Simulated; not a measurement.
Task: All-electron atom: Sg III in [Rn] 5f13 6d2 7s2 7p1 (not the ground configuration). All-electron calculation, Dirac Kohn-Sham, PBEsol, spin-unpolarised, spherical densities, finite nucleus; open shells are shared between the two j in proportion to 2j + 1; Fermi nuclear charge, rms radius 5.97 fm (estimated from 0.836 A^(1/3) + 0.57 fm). Program: a radial shooting solver on a logarithmic mesh with Libxc functionals. Some entries of the table are withheld. Estimate them.

orbital      occ.  eigenvalue (Ry)  <r> (bohr)  <r^2> (bohr^2)
1s1/2           2        -12134.41     0.01088       0.0001706
2s1/2           2        -2402.946     0.04471        0.002447
2p1/2           2        -2334.735     0.03524        0.001614
2p3/2           4        -1749.216     0.04757        0.002764
3s1/2           2        -634.8727         (1)         0.01602
3p1/2           2        -602.2009      0.1093         0.01410
3p3/2           4        -462.4410      0.1313         0.02008
3d3/2           4        -411.1442      0.1122         0.01479
3d5/2           6        -385.6572      0.1184         0.01634
4s1/2           2        -176.7376      0.2529         0.07241
4p1/2           2        -161.1040      0.2489         0.07074
4p3/2           4        -122.1781      0.2898         0.09548
4d3/2           4        -97.67168      0.2821             (2)
4d5/2           6        -91.03540      0.2934             (3)
4f5/2           6        -58.76487      0.2738         0.08676
4f7/2           8        -56.86000      0.2791         0.09001
5s1/2           2        -44.58373         (4)          0.2870
5p1/2           2        -37.84049      0.5175          0.3012
5p3/2           4        -27.18501      0.6010          0.4056
5d3/2           4        -17.32798      0.6452          0.4722
5d5/2           6        -15.77337      0.6719          0.5120
6s1/2           2         -8.69884       1.070           1.277
6p1/2           2         -6.46403       1.159             (5)
5f5/2     5.57143         -4.50573      0.8344          0.8192
6p3/2           4         -4.48787       1.392             (6)
5f7/2     7.42857         -4.22299      0.8555          0.8622
6d3/2         0.8         -1.98365       1.841           3.866
7s1/2           2         -1.85887       2.520           7.064
6d5/2         1.2         -1.82340       1.943           4.307
7p1/2    0.333333         -1.34864       2.915           9.482
7p3/2    0.666667         -1.07257       3.444           13.22

Result: 
(1) 3s1/2 <r> (bohr): 0.1176
(2) 4d3/2 <r^2> (bohr^2): 0.09165
(3) 4d5/2 <r^2> (bohr^2): 0.09892
(4) 5s1/2 <r> (bohr): 0.5063
(5) 6p1/2 <r^2> (bohr^2): 1.504
(6) 6p3/2 <r^2> (bohr^2): 2.170

The run behind this took 0.25 s on one thread (processor not recorded).
